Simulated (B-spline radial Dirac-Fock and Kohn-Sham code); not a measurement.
**Np⁵⁺: photoemission with 300 eV photons**

System: Np⁵⁺, configuration [Rn] 5f2.

Level of theory: Dirac-Hartree-Slater photoionisation with all multipoles and Dirac-Fock thresholds; a radial atomic solver. The asymmetry parameter β is from the dipole term alone. Kinetic energies are from the vacuum level. Open shells are spread statistically over j, without multiplet splitting.

The last column is dσ/dΩ = σ/(4π) · [1 + β P₂(cos θ)] at θ = 0° from the polarisation vector of linearly polarised light.

```
  subshell  electrons  binding (eV)  kinetic (eV)  σ (kb)      β  dσ/dΩ (kb/sr)
O3 (5p3/2)          4         282.3         17.65     246  -0.70           5.90
O4 (5d3/2)          4         177.3         122.7    92.2  -0.44           4.12
O5 (5d5/2)          6         168.4         131.6     154  -0.69           3.82
O6 (5f5/2)       0.86         63.44         236.6    21.8  -0.35           1.13
O7 (5f7/2)       1.14         62.38         237.6    31.7  -0.26           1.86
   P1 (6s)          2         111.5         188.5    23.4   1.00           3.73
P2 (6p1/2)          2         87.58         212.4    18.4   0.03           1.51
P3 (6p3/2)          4         75.63         224.4    60.3   0.06           5.11
```

Branching ratios of the spin-orbit partners (statistical value in brackets): 5d 1.67 (1.50), 5f 1.45 (1.33), 6p 3.28 (2.00).

Values without a named source are computed, but for edge energies of neutral atoms, which are taken from tables.
